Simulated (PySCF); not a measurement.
The numbers below are computed, except where a source is named.
# Si3AsH8

Si3AsH8 is a small molecule (built as: end group SiH2), neutral, doublet. The structure, one conformer, was relaxed in the gas phase by PBE0-D3(BJ)/def2-SVP. No frequency run checks that it is a minimum.

SMILES: [SiH2][As]([SiH3])[SiH3]

```csv
atom,x (Å),y (Å),z (Å)
Si1,1.325,-0.698,-1.234
As2,-0.036,-1.013,0.679
Si3,-1.890,0.154,-0.221
Si4,0.825,0.835,1.852
H5,0.823,-1.605,-2.310
H6,2.726,-1.078,-0.881
H7,1.306,0.711,-1.732
H8,-2.858,0.417,0.885
H9,-2.533,-0.726,-1.242
H10,-1.505,1.449,-0.861
H11,-0.036,1.120,3.046
H12,2.221,0.539,2.315
```

EPR values by unrestricted B3LYP, IGLO-III on Si, def2-TZVP-core on As, pcH-1 on H (-core: s and p functions uncontracted, three tight s functions added).

(1) Predict g and the largest hyperfine couplings. Where does the spin sit?

(2) How do the isotropic couplings move with BHandHLYP?

## Answers

(1) g = 2.0003, 2.0039, 2.0183. The spin sits on Si4 (85 %, bonded to 1 As + 2 H) by Mulliken populations.
```
atom  isotope  isotropic (MHz)  dipolar, principal values (MHz)
 Si4     29Si           -489.3               -153.8, 76.6, 77.3
 As2     75As            -12.9               -47.5, -39.2, 86.7
 H11       1H             47.3                   -8.4, 0.7, 7.7
 H12       1H             47.0                   -8.4, 0.7, 7.7
 Si3     29Si            -24.9                   -2.9, 1.2, 1.7
 Si1     29Si            -23.9                   -2.8, 1.2, 1.6
```

(2) Si4 -489.3 to -527.9 MHz, As2 -12.9 to -30.0 MHz, H11 47.3 to 49.9 MHz, H12 47.0 to 49.7 MHz.

Hyperfine couplings lack scalar relativity, which matters from Cu on.

Of two timed runs behind this (inputs of 12 atoms), the shorter took 2.8 min of wall time and the longer 3.2 min, on one thread of Arm Neoverse V2. The hosts were shared with other jobs.
